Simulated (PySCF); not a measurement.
CdI2, charge +1, doublet, geometry from GFN2-xTB (such geometries of metal compounds can be far from the true shape) (a state made from the parent by changing its charge; the spin is typed, not shown lowest) (all electrons, no relativity).

Here is a job for PySCF.
```python
from pyscf import gto, scf, dft

mol = gto.Mole()
mol.atom = '''
    Cd   -0.02135930    0.00986032    0.01528230
    I    -0.24305620    2.07466686   -1.70162621
    I     0.26240047   -2.08359696    1.68778564
'''
mol.basis = '3-21g'
mol.charge = 1
mol.spin = 1
mol.verbose = 4
mol.symmetry = True
mol.build()

mf = dft.UKS(mol)
mf.xc = 'b3lyp'
mf.kernel()
mf.analyze()
```

Problem. What does this run give for the HOMO energy, nuclear repulsion energy, number of basis functions?

Solution. 
* **HOMO energy**: -12.07 eV
* **nuclear repulsion energy**: 1275.1024 Eh
* **number of basis functions**: 98

These values belong to the state on which the SCF converged, which isn't shown to be the lowest.
